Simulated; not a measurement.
`F[SiH2]O[SiH2]` radical. Total charge 0; spin multiplicity 2.

Cartesian coordinates in Å:
```
F 1.113 0.780 1.886
Si -0.266 0.705 1.091
O -0.199 -0.497 0.006
Si 0.553 -1.184 -1.283
H -1.334 0.403 2.063
H -0.449 2.004 0.407
H -0.425 -2.091 -1.945
H 1.007 -0.120 -2.226
```

List the harmonic frequencies (cm⁻¹, unscaled) at PBE0-D4/def2-TZVP. (An estimate is asked.)

The program gave: 28, 66, 81, 327, 599, 694, 725, 744, 785, 878, 917, 954, 980, 1132, 2165, 2208, 2254, 2275.

Is this a minimum?

Yes, all 18 modes are real.

Give the ideal-gas thermochemistry at 298.15 K and 1 bar (rigid rotor, harmonic oscillator; point group C1, symmetry number 1).

Zero-point energy 106.5 kJ/mol; H(298) − E = 126.0 kJ/mol; entropy 353.9 J/(mol·K), of which translation 165.7, rotation 109.3, vibration 73.1, electronic 5.8; G(298) − E = 20.4 kJ/mol. Modes under 100 cm⁻¹ are hindered rotations or soft bends, so the harmonic entropy is rough.

And at 400, 500, 600, 800 and 1000 K?


```tsv
T (K)	H − E (kJ/mol)	S (J/mol/K)	G − E (kJ/mol)
400	136.1	383.0	-17.1
500	147.5	408.4	-56.7
600	160.1	431.3	-98.7
800	187.7	471.0	-189.0
1000	217.8	504.5	-286.7
```

Rotational constants (cm⁻¹)?

0.4324, 0.07386, 0.06656.

Wall-clock times of runs on this molecule (8 atoms): PBE0-D4/def2-TZVP relaxation, 60 s; PBE0-D4/def2-TZVP vibrational analysis, 82 s. They ran on 4 threads of Arm Neoverse V1. The hosts were shared with other jobs. The program was a development build.
